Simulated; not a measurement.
Reactions of C2H8OSeSi, SMILES `CO[SiH2][Se]C`.

Calculated with an electronic-structure code (gas phase, PBE0-D4/def2-TZVP geometries, no zero-point term in ΔE). CCSD(T)/CBS adds triple-zeta CCSD(T) − MP2 to the extrapolated MP2 energy (def2 sets, frozen cores). This one scheme is used for every species. Functionals use def2-TZVPP. B3LYP here is the variant with VWN-RPA as its local correlation; programs differ in this. No spin–orbit coupling; open shells (•) take unrestricted orbitals. For Br, Ga, Se outer-core shells are correlated without core-valence functions, which leaves a few kJ/mol of doubt a bond. Scalar relativity is left out up to krypton. One conformer a species, not always the lowest.

```
                                                                   reaction  ωB97M-V (eV)  B3LYP-D4 (eV)  ωB97X-V (eV)
           `CO[SiH2][Se]C` + `F[SiH](F)S` → `CO[SiH2]S[SiH](F)F` + `C[SeH]`         -0.07          -0.05         -0.07
           `CO[SiH2][Se]C` + `[CH3][GaH2]` → `[CH3][GaH][Se]C` + `CO[SiH3]`         -0.44          -0.50         -0.45
`CO[SiH2][Se]C` + `O[SiH2]N[SiH2]Cl` → `CO[SiH2]N[SiH2]Cl` + `C[Se][SiH2]O`          0.04           0.03          0.03
                                 `CO[SiH2][Se]C` → `C[O]`• + `C[Se][SiH2]`•          4.97           4.68          4.91
                          `CO[SiH2][Se]C` + CH₃OH → `CO[SiH2]OC` + `C[SeH]`         -0.47          -0.47         -0.48
                      `CO[SiH2][Se]C` + `BNCC` → `BN(C)CC` + `C[Se][SiH2]O`         -0.19          -0.15         -0.18
                        `CO[SiH2][Se]C` + SiH₄ → `C[Se][SiH3]` + `CO[SiH3]`          0.15           0.16          0.14
                             `CO[SiH2][Se]C` + H₂S → `C[Se][SiH2]S` + CH₃OH          0.36           0.37          0.35
                             `CO[SiH2][Se]C` + CH₄ → `C[SiH2][Se]C` + CH₃OH          1.06           1.11          1.05
     `CO[SiH2][Se]C` + `C[Si](O)(O)Br` → `CO[Si](C)(O)Br` + `CO[SiH2][SeH]`          0.53           0.51          0.49
```

Task: Give the CCSD(T)/CBS values in the same order. (Best estimate.)

Result: the program gave: -0.02, -0.50, 0.04, 5.09, -0.42, -0.24, 0.14, 0.34, 1.06, 0.56 eV.

Largest T1 diagnostic: 0.019, for `C[O]`•.

Wall times of runs on species here (3 to 15 atoms): PBE0-D4/def2-TZVPP single point (25 runs), 0.25 to 10 s each on 2 to 4 threads, plus one NVIDIA H100 GPU for 4 of the runs; PBE0-D4/def2-TZVP vibrational analysis (18 runs), 1.7 s to 17 min each on 2 to 4 threads, plus one NVIDIA H100 GPU for one of the runs. They ran on various AMD EPYC, Arm Neoverse and Intel Xeon processors (where recorded). Some hosts and some GPUs were shared, so the times are rough. The program was a development build.
